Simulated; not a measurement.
The numbers below are computed, except where a source is named.
Species: Cm I. Configuration: [Rn] 5f7 6d1 7s1.5 7d0.5 (fractional occupations, a model configuration).

Level of theory: Dirac Kohn-Sham, LDA (Slater exchange, Perdew-Zunger correlation), spin-unpolarised, spherical densities, point nucleus; open shells fill j = l - 1/2 first (a radial shooting solver on a logarithmic mesh with Libxc functionals).

Energy parts (eV):
part                       energy
total                  -853103.74
kinetic                1074028.65
electron-nucleus      -2229208.98
Hartree                 315762.07
exchange-correlation    -13685.48

Orbitals (lengths in bohr, moments of r in powers of bohr; <r^-3> diverges for s and p1/2):
\begin{tabular}{lrrrr}
orbital & occ. & eigenvalue (eV) & <r^-3> & small-component weight \\ \hline
1s1/2 & 2 & -128550.2 & - & 1.41e-01 \\
2s1/2 & 2 & -24407.40 & - & 3.35e-02 \\
2p1/2 & 2 & -23563.82 & - & 3.37e-02 \\
2p3/2 & 4 & -18824.13 & 41270 & 2.79e-02 \\
3s1/2 & 2 & -6247.762 & - & 1.16e-02 \\
3p1/2 & 2 & -5865.104 & - & 1.15e-02 \\
3p3/2 & 4 & -4760.782 & 10420 & 9.84e-03 \\
3d3/2 & 4 & -4166.362 & 1865 & 9.74e-03 \\
3d5/2 & 6 & -3947.992 & 1398 & 9.33e-03 \\
4s1/2 & 2 & -1633.888 & - & 4.28e-03 \\
4p1/2 & 2 & -1459.673 & - & 4.17e-03 \\
4p3/2 & 4 & -1165.301 & 2816 & 3.51e-03 \\
4d3/2 & 4 & -891.5343 & 477.4 & 3.30e-03 \\
4d5/2 & 6 & -838.2606 & 347.7 & 3.15e-03 \\
4f5/2 & 6 & -477.4182 & 88.19 & 2.81e-03 \\
4f7/2 & 8 & -463.0316 & 82.06 & 2.75e-03 \\
5s1/2 & 2 & -373.7907 & - & 1.44e-03 \\
5p1/2 & 2 & -303.8942 & - & 1.34e-03 \\
5p3/2 & 4 & -230.1281 & 702.2 & 1.10e-03 \\
5d3/2 & 4 & -128.3767 & 100.4 & 8.96e-04 \\
5d5/2 & 6 & -117.3890 & 71.88 & 8.43e-04 \\
6s1/2 & 2 & -57.6366 & - & 3.53e-04 \\
6p1/2 & 2 & -36.9996 & - & 2.82e-04 \\
6p3/2 & 4 & -25.1016 & 106.2 & 2.04e-04 \\
5f5/2 & 6 & -9.1409 & 8.976 & 4.17e-04 \\
5f7/2 & 1 & -7.7568 & 8.064 & 3.96e-04 \\
7s1/2 & 1.5 & -6.2962 & - & 4.43e-05 \\
6d3/2 & 1 & -4.2979 & 6.043 & 7.36e-05 \\
6d5/2 & 0 & -3.6735 & 3.922 & 6.33e-05 \\
7p1/2 & 0 & -3.0417 & - & 2.56e-05 \\
7p3/2 & 0 & -2.1695 & 7.765 & 1.82e-05 \\
7d3/2 & 0.5 & -0.4492 & 0.1018 & 1.86e-06 \\
7d5/2 & 0 & -0.4379 & 0.07713 & 1.83e-06 \\
6f5/2 & 0 & -0.1089 & 0.0004216 & 5.88e-07 \\
6f7/2 & 0 & -0.1088 & 0.0004674 & 5.90e-07 \\
\end{tabular}

The highest occupied level is 7d3/2 at -0.449 eV. The configuration is held as typed, so some empty levels lie below it. Summed over all electrons, <r^2> = 217.2 bohr^2, which gives a Langevin (diamagnetic) susceptibility term of -172 x 10^-6 cm^3/mol. The density falls to 0.001 e/bohr^3 at r = 4.92 bohr.

The run behind this took 0.42 s on one thread (processor not recorded).
